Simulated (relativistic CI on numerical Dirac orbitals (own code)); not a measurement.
Level scheme of Md53+

These numbers are calculated, not measured: Dirac-Coulomb-Breit CI, orbitals from a KLI potential per configuration, model QED, unscaled Slater integrals (own radial code, finite nucleus).

Configuration list (outside the closed core [Ar] 3d10): 4s²4p⁶4d¹⁰4f², 4s²4p⁶4d⁹4f³, 4s²4p⁵4d¹⁰4f³, 4s²4p⁶4d¹⁰4f5s, 4s²4p⁶4d¹⁰4f5p, 4s4p⁶4d¹⁰4f³, 4s²4p⁶4d¹⁰5s², 4s²4p⁶4d⁹4f²5s, 4s²4p⁶4d¹⁰4f5d, 4s²4p⁶4d¹⁰5s5p, 4s²4p⁶4d⁹4f²5p, 4s²4p⁶4d¹⁰4f5f, 4s²4p⁶4d¹⁰4f5g, 4s²4p⁶4d¹⁰5p5d, 4s²4p⁶4d¹⁰4f6s, 4s²4p⁵4d¹⁰4f²5s, 4s²4p⁶4d¹⁰4f6p, 4s²4p⁶4d¹⁰4f6f, 4s4p⁶4d¹⁰4f²5s, 4s²4p⁶4d¹⁰4f7p, 4s²4p⁶4d¹⁰4f7f, 4s²4p⁶4d¹⁰5p², 4s²4p⁶4d⁹5s5p², 4s²4p⁶4d¹⁰5s5d, 4s²4p⁶4d⁹5s²5d, 4p⁶4d¹⁰4f⁴, 4p⁶4d⁹4f⁵, 4p⁵4d¹⁰4f⁵, 4p⁶4d⁹4f⁴5s, 4s²4p⁶4d¹⁰5d², 4s²4p⁶4d⁹5s5d². Double excitations out of closed p, d and f shells are left out; levels of such configurations are missing from the list, as are those of other unlisted configurations, and high levels can miss mixing partners. These lack a partner that the ground configuration has and come out too high: 4s²4p⁶4d⁹4f²5p, 4s²4p⁵4d¹⁰4f²5s.

The lowest level is 4s²4p⁶4d¹⁰4f² ³H4, with 79 % of that term; Hund's rules for 4s²4p⁶4d¹⁰4f² give ³H with J = 4, in agreement.

| No. | Configuration | Term | J | E (eV) | % | Lifetime (s) | jj configuration (%) |
| --- | --- | --- | --- | --- | --- | --- | --- |
| 1 | 4s²4p⁶4d¹⁰4f² | ³H | 4 | 0.000 | 79 |  | 4f5/2^2 (100) |
| 2 | 4s²4p⁶4d¹⁰4f² | ³F | 2 | 5.500 | 68 | 4.48e+01 | 4f5/2^2 (98) |
| 3 | 4s²4p⁶4d¹⁰4f² | ³P | 0 | 20.152 | 73 | 9.02e-02 | 4f5/2^2 (97) |
| 4 | 4s²4p⁶4d¹⁰4f² | ³H | 5 | 24.979 | 100 | 5.88e-06 | 4f5/2 4f7/2 (100) |
| 5 | 4s²4p⁶4d¹⁰4f² | ¹G | 4 | 27.756 | 43 | 1.76e-05 | 4f5/2 4f7/2 (100) |
| 6 | 4s²4p⁶4d¹⁰4f² | ³F | 3 | 28.184 | 100 | 8.94e-06 | 4f5/2 4f7/2 (100) |
| 7 | 4s²4p⁶4d¹⁰4f² | ¹I | 6 | 34.655 | 65 | 2.65e-04 | 4f5/2 4f7/2 (94) |
| 8 | 4s²4p⁶4d¹⁰4f² | ³P | 2 | 35.364 | 50 | 1.01e-05 | 4f5/2 4f7/2 (97) |
| 9 | 4s²4p⁶4d¹⁰4f² | ³P | 1 | 39.455 | 100 | 1.46e-05 | 4f5/2 4f7/2 (100) |
| 10 | 4s²4p⁶4d¹⁰4f² | ³H | 6 | 53.734 | 65 | 4.86e-06 | 4f7/2^2 (94) |
| 11 | 4s²4p⁶4d¹⁰4f² | ³F | 4 | 54.147 | 59 | 4.64e-06 | 4f7/2^2 (100) |
| 12 | 4s²4p⁶4d¹⁰4f² | ¹D | 2 | 62.356 | 47 | 4.35e-06 | 4f7/2^2 (99) |
| 13 | 4s²4p⁶4d¹⁰4f² | ¹S | 0 | 77.626 | 73 | 2.35e-06 | 4f7/2^2 (97) |
| 14 | 4d⁹4f³(4I°) | ⁵H° | 4 | 335.613 | 25 | 3.24e-10 | 4d5/2^5 4f5/2^3 (97) |
| 15 | 4d⁹4f³(4I°) | ⁵H° | 3 | 336.552 | 38 | 4.87e-10 | 4d5/2^5 4f5/2^3 (91) |
| 16 | 4d⁹4f³(4I°) | ⁵G° | 2 | 337.701 | 69 | 5.09e-10 | 4d5/2^5 4f5/2^3 (92) |
| 17 | 4d⁹4f³(2H°) | ³H° | 5 | 338.814 | 22 | 3.53e-10 | 4d5/2^5 4f5/2^3 (96) |
| 18 | 4d⁹4f³(4I°) | ³L° | 7 | 341.496 | 35 | 1.43e-08 | 4d5/2^5 4f5/2^3 (97) |
| 19 | 4d⁹4f³(4I°) | ³K° | 6 | 341.557 | 24 | 1.19e-08 | 4d5/2^5 4f5/2^3 (98) |
| 20 | 4d⁹4f³(2D°) | ³D° | 2 | 342.086 | 28 | 2.93e-10 | 4d5/2^5 4f5/2^3 (95) |
| 21 | 4d⁹4f³(2D°) | ³P° | 1 | 344.196 | 25 | 2.24e-10 | 4d5/2^5 4f5/2^3 (94) |
| 22 | 4d⁹4f³(2D°) | ³G° | 4 | 346.607 | 26 | 2.30e-09 | 4d5/2^5 4f5/2^3 (95) |
| 23 | 4d⁹4f³(2D°) | ³F° | 3 | 348.679 | 25 | 8.88e-10 | 4d5/2^5 4f5/2^3 (94) |
| 24 | 4d⁹4f³(4G°) | ⁵D° | 0 | 350.879 | 56 | 1.05e-09 | 4d5/2^5 4f5/2^3 (89) |
| 25 | 4d⁹4f³(4G°) | ⁵G° | 3 | 356.167 | 23 | 6.16e-10 | 4d5/2^5 4f5/2^3 (89) |
| 26 | 4d⁹4f³(2F°) | ³H° | 5 | 357.060 | 23 | 1.48e-09 | 4d5/2^5 4f5/2^3 (85) |
| 27 | 4d⁹4f³(4G°) | ⁵D° | 1 | 358.077 | 23 | 2.91e-10 | 4d5/2^5 4f5/2^3 (89) |
| 28 | 4d⁹4f³(4I°) | ⁵H° | 5 | 358.621 | 36 | 8.44e-10 | 4d5/2^5 4f5/2^2 4f7/2 (90) |
| 29 | 4d⁹4f³(2F°) | ³D° | 2 | 359.424 | 20 | 8.61e-10 | 4d5/2^5 4f5/2^3 (88) |
| 30 | 4s²4p⁶4d⁹4f³ | ³H° | 4 | 360.513 | 21 | 2.43e-10 | 4d5/2^5 4f5/2^3 (70) |
| 31 | 4d⁹4f³(2G°) | ³F° | 4 | 361.031 | 23 | 3.70e-10 | 4d5/2^5 4f5/2^2 4f7/2 (87) |
| 32 | 4d⁹4f³(4I°) | ⁵I° | 6 | 361.578 | 37 | 1.83e-10 | 4d5/2^5 4f5/2^2 4f7/2 (94) |
| 33 | 4d⁹4f³(4F°) | ⁵D° | 3 | 361.777 | 27 | 2.23e-10 | 4d5/2^5 4f5/2^2 4f7/2 (96) |
| 34 | 4d⁹4f³(4I°) | ⁵L° | 8 | 362.047 | 48 | 7.17e-06 | 4d5/2^5 4f5/2^2 4f7/2 (98) |
| 35 | 4d⁹4f³(4I°) | ⁵G° | 3 | 362.171 | 39 | 9.02e-11 | 4d5/2^5 4f5/2^2 4f7/2 (94) |
| 36 | 4d⁹4f³(2K°) | ³H° | 4 | 362.286 | 34 | 1.73e-10 | 4d5/2^5 4f5/2^2 4f7/2 (81) |
| 37 | 4d⁹4f³(4I°) | ⁵K° | 7 | 363.261 | 42 | 2.95e-09 | 4d5/2^5 4f5/2^2 4f7/2 (97) |
| 38 | 4d⁹4f³(4I°) | ³I° | 5 | 364.888 | 31 | 2.57e-10 | 4d5/2^5 4f5/2^2 4f7/2 (98) |
| 39 | 4d⁹4f³(4G°) | ⁵D° | 2 | 365.642 | 33 | 9.93e-11 | 4d5/2^5 4f5/2^2 4f7/2 (92) |
| 40 | 4d⁹4f³(2G°) | ³F° | 3 | 366.296 | 32 | 7.96e-11 | 4d5/2^5 4f5/2^2 4f7/2 (92) |
| 41 | 4d⁹4f³(2K°) | ³H° | 4 | 366.647 | 27 | 1.68e-10 | 4d5/2^5 4f5/2^2 4f7/2 (95) |
| 42 | 4d⁹4f³(4F°) | ⁵G° | 5 | 366.963 | 30 | 3.39e-10 | 4d5/2^5 4f5/2^2 4f7/2 (93) |
| 43 | 4d⁹4f³(2K°) | ³M° | 9 | 367.033 | 32 | 9.45e-04 | 4d5/2^5 4f5/2^2 4f7/2 (95) |
| 44 | 4d⁹4f³(2G°) | ³H° | 6 | 367.307 | 32 | 6.91e-10 | 4d5/2^5 4f5/2^2 4f7/2 (97) |
| 45 | 4d⁹4f³(4F°) | ³F° | 2 | 367.713 | 27 | 2.15e-10 | 4d5/2^5 4f5/2^2 4f7/2 (96) |
| 46 | 4d⁹4f³(2K°) | ³H° | 5 | 368.451 | 25 | 3.69e-10 | 4d5/2^5 4f5/2^2 4f7/2 (93) |
| 47 | 4d⁹4f³(4S°) | ⁵D° | 4 | 368.491 | 26 | 3.32e-10 | 4d5/2^5 4f5/2^2 4f7/2 (94) |
| 48 | 4d⁹4f³(2K°) | ³M° | 10 | 368.811 | 41 | 3.79e-02 | 4d5/2^5 4f5/2^2 4f7/2 (96) |
| 49 | 4d⁹4f³(4I°) | ³L° | 7 | 368.816 | 31 | 1.02e-09 | 4d5/2^5 4f5/2^2 4f7/2 (97) |
| 50 | 4d⁹4f³(2K°) | ³I° | 6 | 369.474 | 26 | 1.38e-09 | 4d5/2^5 4f5/2^2 4f7/2 (93) |
| 51 | 4d⁹4f³(2H°) | ³F° | 2 | 369.524 | 33 | 5.61e-10 | 4d5/2^5 4f5/2^2 4f7/2 (89) |
| 52 | 4d⁹4f³(2G°) | ³I° | 7 | 369.647 | 40 | 1.61e-10 | 4d5/2^5 4f5/2^2 4f7/2 (92) |
| 53 | 4d⁹4f³(4G°) | ⁵D° | 1 | 369.850 | 34 | 7.25e-11 | 4d5/2^5 4f5/2^2 4f7/2 (96) |
| 54 | 4d⁹4f³(4D°) | ³P° | 0 | 370.533 | 47 | 1.49e-09 | 4d5/2^5 4f5/2^2 4f7/2 (89) |
| 55 | 4d⁹4f³(2K°) | ¹I° | 6 | 370.756 | 23 | 7.85e-10 | 4d5/2^5 4f5/2^2 4f7/2 (96) |
| 56 | 4d⁹4f³(2K°) | ³L° | 8 | 370.913 | 34 | 7.12e-05 | 4d5/2^5 4f5/2^2 4f7/2 (95) |
| 57 | 4d⁹4f³(4F°) | ³H° | 4 | 371.305 | 29 | 2.20e-10 | 4d5/2^5 4f5/2^2 4f7/2 (97) |
| 58 | 4d⁹4f³(4F°) | ³G° | 3 | 371.941 | 23 | 1.68e-10 | 4d5/2^5 4f5/2^2 4f7/2 (96) |
| 59 | 4d⁹4f³(4S°) | ³D° | 2 | 372.764 | 30 | 1.23e-09 | 4d5/2^5 4f5/2^2 4f7/2 (96) |
| 60 | 4d⁹4f³(4F°) | ⁵H° | 6 | 373.104 | 25 | 8.03e-09 | 4d5/2^5 4f5/2^2 4f7/2 (94) |
| 61 | 4d⁹4f³(4F°) | ³H° | 5 | 374.211 | 27 | 1.81e-10 | 4d5/2^5 4f5/2^2 4f7/2 (92) |
| 62 | 4d⁹4f³(4F°) | ³F° | 2 | 374.659 | 40 | 8.98e-11 | 4d5/2^5 4f5/2^2 4f7/2 (97) |
| 63 | 4d⁹4f³(2K°) | ¹L° | 8 | 375.146 | 30 | 1.70e-04 | 4d5/2^5 4f5/2^2 4f7/2 (92) |
| 64 | 4d⁹4f³(2G°) | ³D° | 1 | 375.833 | 50 | 8.52e-11 | 4d5/2^5 4f5/2^2 4f7/2 (97) |
| 65 | 4d⁹4f³(2I°) | ³G° | 3 | 376.464 | 39 | 1.58e-10 | 4d5/2^5 4f5/2^2 4f7/2 (95) |
| 66 | 4d⁹4f³(2D°) | ³S° | 1 | 376.528 | 28 | 4.94e-11 | 4d5/2^5 4f5/2^2 4f7/2 (91) |
| 67 | 4d⁹4f³(2I°) | ³H° | 4 | 376.883 | 26 | 1.49e-10 | 4d5/2^5 4f5/2^2 4f7/2 (95) |
| 68 | 4d⁹4f³(4G°) | ⁵I° | 6 | 377.060 | 38 | 1.31e-08 | 4d5/2^5 4f5/2^2 4f7/2 (95) |
| 69 | 4d⁹4f³(4G°) | ⁵D° | 0 | 377.541 | 57 | 8.21e-10 | 4d5/2^5 4f5/2^2 4f7/2 (97) |
| 70 | 4d⁹4f³(4F°) | ³G° | 4 | 378.159 | 18 | 2.87e-10 | 4d5/2^5 4f5/2^2 4f7/2 (91) |

Energies count from the lowest computed level; ° marks odd parity; lifetimes are radiative, by E1, M1, E2, M2, E3 decay to levels of this space only. Percentages are summed over parent terms; the parents shown are those of the largest component, closed shells are left out there. Filled j subshells are mostly left out of the jj labels.

The mean weight of the leading LS term, summed over parents, in these 70 levels is 39 %, and that of the leading jj configuration (from the same eigenvectors) 94 %, so jj coupling describes them better and the LS labels are nominal.

At this charge energies of transitions that change n are usually good to better than 1 %, and those within a shell (Δn = 0) to a few per cent.

LS names give the leading component of a level, which can be under half, so a name can repeat, a term be missing and a line seem to break the LS rules.

Timing: the run behind this needed 9 s on one thread of Arm Neoverse V2. The host was shared with other jobs.
